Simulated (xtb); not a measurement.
xtb input (GFN2-xTB):

```bash
xtb mol.xyz --gfn 2 --sp --chrg 1 --uhf 1
```
mol.xyz:
```
3

Se    -0.00001182     0.05762557     0.00169855
H     -1.06697200    -0.97993617    -0.02607717
H      1.06737402    -0.97933327    -0.03167343
```

Output:

```
-----------------------------------------------------------
     |                   =====================                   |
     |                           x T B                           |
     |                   =====================                   |
     |                         S. Grimme                         |
     |          Mulliken Center for Theoretical Chemistry        |
     |                    University of Bonn                     |
      -----------------------------------------------------------

   xtb is free software: you can redistribute it and/or modify it under
   the terms of the GNU Lesser General Public License as published by
   the Free Software Foundation, either version 3 of the License, or
   (at your option) any later version.

   xtb is distributed in the hope that it will be useful,
   but WITHOUT ANY WARRANTY; without even the implied warranty of
   MERCHANTABILITY or FITNESS FOR A PARTICULAR PURPOSE.  See the
   GNU Lesser General Public License for more details.

   Cite this work as:
   * C. Bannwarth, E. Caldeweyher, S. Ehlert, A. Hansen, P. Pracht,
     J. Seibert, S. Spicher, S. Grimme, WIREs Comput. Mol. Sci., 2020, 11,
     e01493. DOI: 10.1002/wcms.1493

   for GFN2-xTB:
   * C. Bannwarth, S. Ehlert and S. Grimme., J. Chem. Theory Comput., 2019,
     15, 1652-1671. DOI: 10.1021/acs.jctc.8b01176
   for GFN1-xTB:
   * S. Grimme, C. Bannwarth, P. Shushkov, J. Chem. Theory Comput., 2017,
     13, 1989-2009. DOI: 10.1021/acs.jctc.7b00118
   for GFN0-xTB:
   * P. Pracht, E. Caldeweyher, S. Ehlert, S. Grimme, ChemRxiv, 2019, preprint.
     DOI: 10.26434/chemrxiv.8326202.v1
   for GFN-FF:
   * S. Spicher and S. Grimme, Angew. Chem. Int. Ed., 2020, 59, 15665-15673.
     DOI: 10.1002/anie.202004239

   for ALPB and GBSA implicit solvation:
   * S. Ehlert, M. Stahn, S. Spicher, S. Grimme, J. Chem. Theory Comput.,
     2021, 17, 4250-4261. DOI: 10.1021/acs.jctc.1c00471

   for ddCOSMO and CPCM-X implicit solvation:
   * M. Stahn, S. Ehlert, S. Grimme, J. Phys. Chem. A,
     2023, XX, XXXX-XXXX. DOI: 10.1021/acs.jpca.3c04382

   for DFT-D4:
   * E. Caldeweyher, C. Bannwarth and S. Grimme, J. Chem. Phys., 2017,
     147, 034112. DOI: 10.1063/1.4993215
   * E. Caldeweyher, S. Ehlert, A. Hansen, H. Neugebauer, S. Spicher,
     C. Bannwarth and S. Grimme, J. Chem. Phys., 2019, 150, 154122.
     DOI: 10.1063/1.5090222
   * E. Caldeweyher, J.-M. Mewes, S. Ehlert and S. Grimme, Phys. Chem. Chem. Phys.
     2020, 22, 8499-8512. DOI: 10.1039/D0CP00502A

   for sTDA-xTB:
   * S. Grimme and C. Bannwarth, J. Chem. Phys., 2016, 145, 054103.
     DOI: 10.1063/1.4959605

   in the mass-spec context:
   * V. Asgeirsson, C. Bauer and S. Grimme, Chem. Sci., 2017, 8, 4879.
     DOI: 10.1039/c7sc00601b
   * J. Koopman and S. Grimme, ACS Omega 2019, 4, 12, 15120-15133.
     DOI: 10.1021/acsomega.9b02011

   for metadynamics refer to:
   * S. Grimme, J. Chem. Theory Comput., 2019, 155, 2847-2862
     DOI: 10.1021/acs.jctc.9b00143

   for SPH calculations refer to:
   * S. Spicher and S. Grimme, J. Chem. Theory Comput., 2021, 17, 1701-1714
     DOI: 10.1021/acs.jctc.0c01306

   for ONIOM refer to:
   * C. Plett, A. Katbashev, S. Ehlert, S. Grimme, M. Bursch,
     Phys. Chem. Chem. Phys., 2023, 25, 17860-17868. DOI: 10.1039/D3CP02178E

   for DIPRO refer to:
   * J. Kohn, N. Gildemeister, S. Grimme, D. Fazzi, A. Hansen,
     J. Chem. Phys., 2023, just accepted.

   for PTB refer to:
   * S. Grimme, M. Mueller, A. Hansen, J. Chem. Phys., 2023, 158, 124111.
     DOI: 10.1063/5.0137838

   with help from (in alphabetical order)
   P. Atkinson, C. Bannwarth, F. Bohle, G. Brandenburg, E. Caldeweyher
   M. Checinski, S. Dohm, S. Ehlert, S. Ehrlich, I. Gerasimov, C. Hölzer
   A. Katbashev, J. Kohn, J. Koopman, C. Lavigne, S. Lehtola, F. März, M. Müller,
   F. Musil, H. Neugebauer, J. Pisarek, C. Plett, P. Pracht, F. Pultar,
   J. Seibert, P. Shushkov, S. Spicher, M. Stahn, M. Steiner, T. Strunk,
   J. Stückrath, T. Rose, and J. Unsleber

   ID    Z sym.   atoms
    1   34 Se     1
    2    1 H      2, 3

           -------------------------------------------------
          |                Calculation Setup                |
           -------------------------------------------------

           -------------------------------------------------
          |                 G F N 2 - x T B                 |
           -------------------------------------------------

        Reference                      10.1021/acs.jctc.8b01176
      * Hamiltonian:
        H0-scaling (s, p, d)           1.850000    2.230000    2.230000
        zeta-weighting                 0.500000
      * Dispersion:
        s8                             2.700000
        a1                             0.520000
        a2                             5.000000
        s9                             5.000000
      * Repulsion:
        kExp                           1.500000    1.000000
        rExp                           1.000000
      * Coulomb:
        alpha                          2.000000
        third order                    shell-resolved
        anisotropic                    true
        a3                             3.000000
        a5                             4.000000
        cn-shift                       1.200000
        cn-exp                         4.000000
        max-rad                        5.000000

          ...................................................
          :                      SETUP                      :
          :.................................................:
          :  # basis functions                  12          :
          :  # atomic orbitals                  11          :
          :  # shells                            5          :
          :  # electrons                         7          :
          :  max. iterations                   250          :
          :  Hamiltonian                  GFN2-xTB          :
          :  restarted?                      false          :
          :  GBSA solvation                  false          :
          :  PC potential                    false          :
          :  electronic temp.          300.0000000     K    :
          :  accuracy                    1.0000000          :
          :  -> integral cutoff          0.2500000E+02      :
          :  -> integral neglect         0.1000000E-07      :
          :  -> SCF convergence          0.1000000E-05 Eh   :
          :  -> wf. convergence          0.1000000E-03 e    :
          :  Broyden damping             0.4000000          :
          :  net charge                          1          :
          :  unpaired electrons                  1          :
          ...................................................

 iter      E             dE          RMSdq      gap      omega  full diag
   1     -3.6608433 -0.366084E+01  0.841E+00    4.89       0.0  T
   2     -3.6624103 -0.156697E-02  0.505E+00    5.12       1.0  T
   3     -3.6625045 -0.942396E-04  0.430E-01    5.34       1.0  T
   4     -3.6625937 -0.891626E-04  0.790E-02    5.28       1.0  T
   5     -3.6625935  0.150684E-06  0.596E-02    5.29       1.0  T
   6     -3.6625950 -0.145509E-05  0.233E-03    5.29      24.8  T
   7     -3.6625950 -0.119194E-08  0.461E-04    5.29     125.3  T
   8     -3.6625950 -0.129741E-10  0.195E-04    5.29     296.0  T

   *** convergence criteria satisfied after 8 iterations ***

         #    Occupation            Energy/Eh            Energy/eV
      -------------------------------------------------------------
         1        2.0000           -1.0002946             -27.2194
         2        2.0000           -0.7441878             -20.2504
         3        2.0000           -0.7290358             -19.8381
         4        1.0000           -0.6677108             -18.1693 (HOMO)
         5                         -0.4734599             -12.8835 (LUMO)
         6                         -0.3920212             -10.6674
         7                         -0.2477460              -6.7415
         8                         -0.2429990              -6.6123
         9                         -0.2386215              -6.4932
       ...                                ...                  ...
        11                          0.6541368              17.8000
      -------------------------------------------------------------
                  HL-Gap            0.1942509 Eh            5.2858 eV
             Fermi-level           -0.6344793 Eh          -17.2651 eV

 SCC (total)                   0 d,  0 h,  0 min,  0.003 sec
 SCC setup                      ...        0 min,  0.000 sec (  5.717%)
 Dispersion                     ...        0 min,  0.000 sec (  2.012%)
 classical contributions        ...        0 min,  0.000 sec (  1.255%)
 integral evaluation            ...        0 min,  0.000 sec ( 12.383%)
 iterations                     ...        0 min,  0.001 sec ( 54.346%)
 molecular gradient             ...        0 min,  0.000 sec ( 15.755%)
 printout                       ...        0 min,  0.000 sec (  7.946%)

         :::::::::::::::::::::::::::::::::::::::::::::::::::::
         ::                     SUMMARY                     ::
         :::::::::::::::::::::::::::::::::::::::::::::::::::::
         :: total energy              -3.653595309510 Eh    ::
         :: gradient norm              0.015283039493 Eh/a0 ::
         :: HOMO-LUMO gap              5.285836220403 eV    ::
         ::.................................................::
         :: SCC energy                -3.662594987954 Eh    ::
         :: -> isotropic ES            0.134275270053 Eh    ::
         :: -> anisotropic ES         -0.004304556781 Eh    ::
         :: -> anisotropic XC          0.002935761825 Eh    ::
         :: -> dispersion             -0.000320904833 Eh    ::
         :: repulsion energy           0.008999678444 Eh    ::
         :: add. restraining           0.000000000000 Eh    ::
         :: total charge               1.000000000000 e     ::
         :::::::::::::::::::::::::::::::::::::::::::::::::::::

           -------------------------------------------------
          |                Property Printout                |
           -------------------------------------------------

    * Orbital Energies and Occupations

         #    Occupation            Energy/Eh            Energy/eV
      -------------------------------------------------------------
         1        2.0000           -1.0002946             -27.2194
         2        2.0000           -0.7441878             -20.2504
         3        2.0000           -0.7290358             -19.8381
         4        1.0000           -0.6677108             -18.1693 (HOMO)
         5                         -0.4734599             -12.8835 (LUMO)
         6                         -0.3920212             -10.6674
         7                         -0.2477460              -6.7415
         8                         -0.2429990              -6.6123
         9                         -0.2386215              -6.4932
        10                          0.1099347               2.9915
        11                          0.6541368              17.8000
      -------------------------------------------------------------
                  HL-Gap            0.1942509 Eh            5.2858 eV
             Fermi-level           -0.6344793 Eh          -17.2651 eV

     #   Z          covCN         q      C6AA      α(0)
     1  34 Se       1.839     0.582   217.169    25.679
     2   1 H        0.919     0.209     1.055     1.607
     3   1 H        0.919     0.209     1.055     1.607

 Mol. C6AA /au·bohr⁶  :        281.706900
 Mol. C8AA /au·bohr⁸  :      17272.046584
 Mol. α(0) /au        :         28.892254

Wiberg/Mayer (AO) data.
largest (>0.10) Wiberg bond orders for each atom

 ---------------------------------------------------------------------------
Note: The following floating-point exceptions are signalling: IEEE_DENORMAL
normal termination of xtb
     #   Z sym  total        # sym  WBO       # sym  WBO       # sym  WBO
 ---------------------------------------------------------------------------
     1  34 Se   1.904 --     2 H    0.952     3 H    0.952
     2   1 H    0.956 --     1 Se   0.952
     3   1 H    0.956 --     1 Se   0.952
 ---------------------------------------------------------------------------

Topologies differ in total number of bonds
Writing topology from bond orders to xtbtopo.mol

molecular dipole:
                 x           y           z       tot (Debye)
 q only:        0.000      -0.710      -0.021
   full:        0.000      -0.798      -0.024       2.029
molecular quadrupole (traceless):
                xx          xy          yy          xz          yz          zz
 q only:        0.979       0.000       0.588      -0.007       0.064      -1.567
  q+dip:        1.288       0.000       0.886      -0.009       0.090      -2.174
   full:        1.087       0.000       0.166      -0.006       0.042      -1.253

           -------------------------------------------------
          | TOTAL ENERGY               -3.653595309510 Eh   |
          | GRADIENT NORM               0.015283039493 Eh/α |
          | HOMO-LUMO GAP               5.285836220403 eV   |
           -------------------------------------------------

------------------------------------------------------------------------
------------------------------------------------------------------------
 total:
 SCF:
```
